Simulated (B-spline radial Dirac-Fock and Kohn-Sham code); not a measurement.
**Photoelectron lines of Ac at 80 eV**

System: the Ac atom, 1s2 2s2 2p6 3s2 3p6 3d10 4s2 4p6 4d10 4f14 5s2 5p6 5d10 6s2 6p6 6d1 7s2.

Input of the calculation (task.json; shells as n, l, electrons):

```json
{"items": [{
  "Z": 89,
  "q": 0,
  "cfg": [[1, 0, 2], [2, 0, 2], [2, 1, 6], [3, 0, 2], [3, 1, 6], [3, 2, 10], [4, 0, 2], [4, 1, 6], [4, 2, 10], [4, 3, 14], [5, 0, 2], [5, 1, 6], [5, 2, 10], [6, 0, 2], [6, 1, 6], [6, 2, 1], [7, 0, 2]],
  "A": 227,
  "rrms": 5.6697,
  "do": ["binding", "quiet", "photo", "scan"],
  "hv": [21.22, 40.81, 60, 80, 100, 150, 200, 300, 400, 600, 800, 1000, 1253.6, 1486.9, 2000, 2984.4, 4000, 5414.7, 6000, 8047.8, 9251.7, 12000, 15000, 17479.3, 22162.9, 30000, 40000, 59318.2, 80000, 100000, 150000, 200000]
}]}
```

Run with: `python xray_run.py task.json out`

Method: Dirac-Hartree-Slater photoionisation with all multipoles and Dirac-Fock thresholds. Computed with a radial B-spline solver. The asymmetry parameter β is from the dipole term alone. Kinetic energies are from the vacuum level. Open shells are spread statistically over j, without multiplet splitting.

```
subshell  electrons  binding (eV)  kinetic (eV)  σ (kb)      β
      6s          2         48.07         31.93    77.3  -0.73
   6p1/2          2         29.22         50.78     399   1.59
   6p3/2          4         22.20         57.80     344   0.60
   6d3/2        0.4          4.39         75.61    30.4   1.71
   6d5/2        0.6          4.20         75.80    36.8   1.92
      7s          2          4.93         75.07    11.0   0.04
```

Branching ratios of the spin-orbit partners (statistical value in brackets): 6p 0.86 (2.00), 6d 1.21 (1.50).

At such low photon energies correlation between channels can change these cross sections by tens of per cent.
